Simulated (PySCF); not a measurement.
Screening by computed properties: pick the candidate that meets the target.

All species are isolated and taken at one optimised geometry, non-relativistic unless stated. Electronic properties by PySCF.

The conformers computed, where there is a choice (atom-mapped SMILES and torsion angles):
- `[CH3:1][C@@H:2]([Cl:3])[C@@H:4]([CH3:5])[C:6]#[N:7]`: C1–C2–C4–C5 -56°
- `[CH3:1][CH2:2][CH2:3][Cl:4]`: C1–C2–C3–Cl4 180°
- `[O:1]=[CH:2][c:3]1[cH:4][cH:5][cH:6][o:7]1`: O1–C2–C3–C4 0°
- `[F:1][CH:2]([F:3])[O:4][C@:5]1([SiH3:6])[CH2:7][SiH2:8]1`: F1–C2–O4–C5 145°, C2–O4–C5–Si6 67°

Task: Wanted: smallest rotational constant between 1.4 GHz and 3 GHz (GFN2-xTB) and electronic spatial extent ⟨r²⟩ about the centre of nuclear charge above 600 bohr² (CAM-B3LYP/def2-SVPD), at GFN2-xTB geometries. Which candidate meets both?
A. `C[C@@H](Cl)[C@@H](C)C#N`
B. `CC(C)Cl`
C. `CCCCl`
D. `O=Cc1ccco1`

Result: D. Computed values:
```csv
species,smallest rotational constant,electronic spatial extent ⟨r²⟩ about the centre of nuclear charge
C[C@@H](Cl)[C@@H](C)C#N,1.204 GHz,1019 bohr²
O=Cc1ccco1,1.651 GHz,687 bohr²
CCCCl,2.296 GHz,539 bohr²
CC(C)Cl,3.243 GHz,424 bohr²
```

Task: Wanted: HOMO–LUMO gap above 11 eV (CAM-B3LYP/def2-SVPD) and lowest singlet excitation above 5 eV (TDDFT CAM-B3LYP/def2-SVPD), at GFN2-xTB geometries. Which candidate meets both?
A. `O=Cc1ccco1`
B. `CCCCl`
C. `C1[C@@](OC(F)F)([SiH2]1)[SiH3]`
D. `C[C@@H](Cl)[C@@H](C)C#N`

Result: D. Computed values:
| species | HOMO–LUMO gap | lowest singlet excitation |
| --- | --- | --- |
| O=Cc1ccco1 | 7.68 eV | 3.91 eV |
| C1[C@@](OC(F)F)([SiH2]1)[SiH3] | 8.99 eV | 6.10 eV |
| CCCCl | 10.93 eV | 7.45 eV |
| C[C@@H](Cl)[C@@H](C)C#N | 11.22 eV | 7.33 eV |

Task: Wanted: static isotropic polarisability below 90 au (CAM-B3LYP/def2-SVPD) and lowest triplet excitation (Tamm–Dancoff) below 4 eV (TDA CAM-B3LYP/def2-SVPD), at GFN2-xTB geometries. Which candidate meets both?
A. `[SiH3][C@@]1([SiH2]C1)OC(F)F`
B. `O=CC1=CC=CO1`
C. `C[C@@H](C#N)[C@H](Cl)C`
D. `CC(C)Cl`

Result: B. Computed values:
```csv
species,static isotropic polarisability,lowest triplet excitation (Tamm–Dancoff)
CC(C)Cl,52.7 au,6.74 eV
O=CC1=CC=CO1,65.0 au,3.11 eV
C[C@@H](C#N)[C@H](Cl)C,76.0 au,6.47 eV
[SiH3][C@@]1([SiH2]C1)OC(F)F,95.2 au,4.81 eV
```

Run times: 5 timed runs behind this (TDDFT CAM-B3LYP/def2-SVPD; inputs of 11 to 16 atoms) took 11 s to 2 min of wall time each (median 21 s), on one thread of Arm Neoverse N1 (where recorded). Some hosts were shared with other jobs, which can slow a run.
